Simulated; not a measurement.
Ionisation ladder of nobelium, from No to No21+. Each ion is in the ground configuration listed by NIST, and IE = E(next ion) - E(this ion). All-electron calculation, Dirac Kohn-Sham, exchange-only PBE, spin-unpolarised, spherical densities, finite nucleus; open shells fill j = l - 1/2 first; Fermi nuclear charge, rms radius 5.9 fm (estimated from 0.836 A^(1/3) + 0.57 fm). Program: a radial shooting solver on a logarithmic mesh with Libxc functionals.

No: configuration [Rn] 5f14 7s2; E (hartree) -36753.1697; IE, Delta-SCF (eV) 6.330; -e(HOMO) (eV) 3.550; HOMO 7s1/2; <r> HOMO (bohr) 3.87; IE, NIST (eV) 6.626; kind exp.; error (eV) -0.296
No+: configuration [Rn] 5f14 7s1; E (hartree) -36752.9371; IE, Delta-SCF (eV) 12.512; -e(HOMO) (eV) 9.277; HOMO 7s1/2; <r> HOMO (bohr) 3.49; IE, NIST (eV) 12.93; kind theory; error (eV) -0.418
No2+: configuration [Rn] 5f14; E (hartree) -36752.4773; IE, Delta-SCF (eV) 25.970; -e(HOMO) (eV) 18.436; HOMO 5f7/2; <r> HOMO (bohr) 1.08; IE, NIST (eV) 25.8; kind semi-emp.; error (eV) +0.170
No3+: configuration [Rn] 5f13; E (hartree) -36751.5229; IE, Delta-SCF (eV) 42.181; -e(HOMO) (eV) 33.809; HOMO 5f7/2; <r> HOMO (bohr) 1.03; IE, NIST (eV) 41.5; kind semi-emp.; error (eV) +0.681
No4+: configuration [Rn] 5f12; E (hartree) -36749.9728; IE, Delta-SCF (eV) 59.840; -e(HOMO) (eV) 50.792; HOMO 5f7/2; <r> HOMO (bohr) 0.993; IE, NIST (eV) 60; kind theory; error (eV) -0.160
No5+: configuration [Rn] 5f11; E (hartree) -36747.7737; IE, Delta-SCF (eV) 78.725; -e(HOMO) (eV) 69.092; HOMO 5f7/2; <r> HOMO (bohr) 0.963; IE, NIST (eV) 74; kind theory; error (eV) +4.725
No6+: configuration [Rn] 5f10; E (hartree) -36744.8806; IE, Delta-SCF (eV) 98.692; -e(HOMO) (eV) 88.537; HOMO 5f7/2; <r> HOMO (bohr) 0.937; IE, NIST (eV) 97; kind theory; error (eV) +1.692
No7+: configuration [Rn] 5f9; E (hartree) -36741.2537; IE, Delta-SCF (eV) 119.64; -e(HOMO) (eV) 109.01; HOMO 5f7/2; <r> HOMO (bohr) 0.914; IE, NIST (eV) 119; kind theory; error (eV) +0.6
No8+: configuration [Rn] 5f8; E (hartree) -36736.8570; IE, Delta-SCF (eV) 141.49; -e(HOMO) (eV) 129.78; HOMO 6p3/2; <r> HOMO (bohr) 1.38; IE, NIST (eV) 140; kind theory; error (eV) +1.5
No9+: configuration [Rn] 5f7; E (hartree) -36731.6572; IE, Delta-SCF (eV) 164.19; -e(HOMO) (eV) 147.92; HOMO 6p3/2; <r> HOMO (bohr) 1.34; IE, NIST (eV) 170; kind theory; error (eV) -5.8
No10+: configuration [Rn] 5f6; E (hartree) -36725.6234; IE, Delta-SCF (eV) 191.18; -e(HOMO) (eV) 166.64; HOMO 6p3/2; <r> HOMO (bohr) 1.31; IE, NIST (eV) 187; kind theory; error (eV) +4.2
No11+: configuration [Rn] 5f5; E (hartree) -36718.5977; IE, Delta-SCF (eV) 215.70; -e(HOMO) (eV) 185.96; HOMO 6p3/2; <r> HOMO (bohr) 1.29; IE, NIST (eV) 216; kind theory; error (eV) -0.3
No12+: configuration [Rn] 5f4; E (hartree) -36710.6709; IE, Delta-SCF (eV) 155.63; -e(HOMO) (eV) 205.81; HOMO 6p3/2; <r> HOMO (bohr) 1.26; IE, NIST (eV) 246; kind theory; error (eV) -90.4
No13+: configuration [Hg] 5f7 6p2; E (hartree) -36704.9516; IE, Delta-SCF (eV) 255.15; -e(HOMO) (eV) 229.82; HOMO 5f7/2; <r> HOMO (bohr) 0.846; IE, NIST (eV) 267; kind theory; error (eV) -11.9
No14+: configuration [Hg] 5f7 6p1; E (hartree) -36695.5752; IE, Delta-SCF (eV) 275.09; -e(HOMO) (eV) 251.58; HOMO 5f7/2; <r> HOMO (bohr) 0.837; IE, NIST (eV) 285; kind theory; error (eV) -9.9
No15+: configuration [Hg] 5f7; E (hartree) -36685.4657; IE, Delta-SCF (eV) 286.78; -e(HOMO) (eV) 273.73; HOMO 5f7/2; <r> HOMO (bohr) 0.828; IE, NIST (eV) 312; kind theory; error (eV) -25.2
No16+: configuration [Hg] 5f6; E (hartree) -36674.9268; IE, Delta-SCF (eV) 317.20; -e(HOMO) (eV) 303.67; HOMO 5f5/2; <r> HOMO (bohr) 0.803; IE, NIST (eV) 341; kind theory; error (eV) -23.8
No17+: configuration [Hg] 5f5; E (hartree) -36663.2701; IE, Delta-SCF (eV) 344.68; -e(HOMO) (eV) 330.83; HOMO 5f5/2; <r> HOMO (bohr) 0.790; IE, NIST (eV) 367; kind theory; error (eV) -22.3
No18+: configuration [Hg] 5f4; E (hartree) -36650.6032; IE, Delta-SCF (eV) 372.80; -e(HOMO) (eV) 358.64; HOMO 5f5/2; <r> HOMO (bohr) 0.778; IE, NIST (eV) 394; kind theory; error (eV) -21.2
No19+: configuration [Hg] 5f3; E (hartree) -36636.9030; IE, Delta-SCF (eV) 401.54; -e(HOMO) (eV) 387.07; HOMO 5f5/2; <r> HOMO (bohr) 0.766; IE, NIST (eV) 422; kind theory; error (eV) -20.5
No20+: configuration [Hg] 5f2; E (hartree) -36622.1467; IE, Delta-SCF (eV) 430.88; -e(HOMO) (eV) 416.11; HOMO 5f5/2; <r> HOMO (bohr) 0.755; IE, NIST (eV) 448; kind theory; error (eV) -17.1
No21+: configuration [Hg] 5f1; E (hartree) -36606.3122; IE, Delta-SCF (eV) 460.80; -e(HOMO) (eV) 445.74; HOMO 5f5/2; <r> HOMO (bohr) 0.745; IE, NIST (eV) 475; kind theory; error (eV) -14.2

Reference values: NIST Atomic Spectra Database (exp. = measured, semi-emp. = semi-empirical, theory = theoretical value adopted there). The ionisation energy per charge of the ion left behind rises most, in proportion, at No13+ ([Hg] 5f7 6p2), from 11.971 to 18.225 eV. Against the entries that are not theoretical the mean signed error is -0.7 % and the largest -4.5 %. Spin polarisation and multiplet splitting are left out, so open shells lie too high by an amount that depends on their filling. Where the value falls from one ion to the next, the NIST configurations are not the lowest of this model.

Beside tabulated values, note that spin-unpolarised runs miss the spin-polarisation part of the exchange energy of open shells.

Run times: 23 timed runs behind this needed 0.17 to 0.25 s of wall time each (median 0.2 s), on one thread (processor not recorded).
